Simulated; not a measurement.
Reactions of `FC(I)[CH2][GaH2]`.

Computed with an electronic-structure code on PBE0-D4/def2-TZVP structures; ΔE is electronic, products minus reactants. CCSD(T)/CBS is the MP2 limit (def2-TZVPP, def2-QZVPP) plus CCSD(T) − MP2 in def2-TZVPP, frozen cores. This one scheme is used for every species. Functionals use def2-TZVPP. def2 core potentials past Kr. For Ga, I outer-core shells are correlated without core-valence functions, which leaves a few kJ/mol of doubt a bond. Scalar relativity is left out up to krypton. Each species was taken in one conformer, which may not be the lowest. Close contacts that the SMILES don't draw, and that count in the energies: Ga···I 3.02 Å in `FC(I)[CH2][GaH2]`; Ga···O 2.24 Å in `O[SiH2][CH2][GaH2]`.

| reaction | MP2/CBS(def2) (kJ/mol) | ωB97M-V (kJ/mol) | CCSD(T)/CBS(def2) (kJ/mol) |
| --- | --- | --- | --- |
| `FC(I)[CH2][GaH2]` + H₂ → `[CH3][GaH2]` + `FCI` | -19 | -35 | -27 |
| `FC(I)[CH2][GaH2]` + `N#CO` → `N#C[O][GaH2]` + `CC(F)I` | -102 | -108 | -103 |
| `FC(I)[CH2][GaH2]` + NH₃ → `[NH2][GaH2]` + `CC(F)I` | -53 | -57 | -54 |
| `FC(I)[CH2][GaH2]` + `OCC(F)(F)F` → `FC(F)(F)C[O][GaH2]` + `CC(F)I` | -72 | -78 | -74 |
| `FC(I)[CH2][GaH2]` + `NB1CS1` → `[GaH2][NH]B1CS1` + `CC(F)I` | -57 | -56 | -57 |
| `FC(I)[CH2][GaH2]` + `C[SiH2]O` → `O[SiH2][CH2][GaH2]` + `CC(F)I` | -27 | -33 | -28 |

Largest T1 diagnostic: 0.015, for `N#C[O][GaH2]`.

Wall times of runs on species here (2 to 11 atoms): PBE0-D4/def2-TZVPP single point (15 runs), 0.05 to 7.5 s each on 2 to 4 threads; PBE0-D4/def2-TZVP vibrational analysis (15 runs), 0.15 s to 4.6 min each on 2 to 4 threads, plus one NVIDIA H100 GPU for 3 of the runs. They ran on various AMD EPYC and Arm Neoverse processors (where recorded). Some hosts and some GPUs were shared, so the times are rough. The program was a development build.
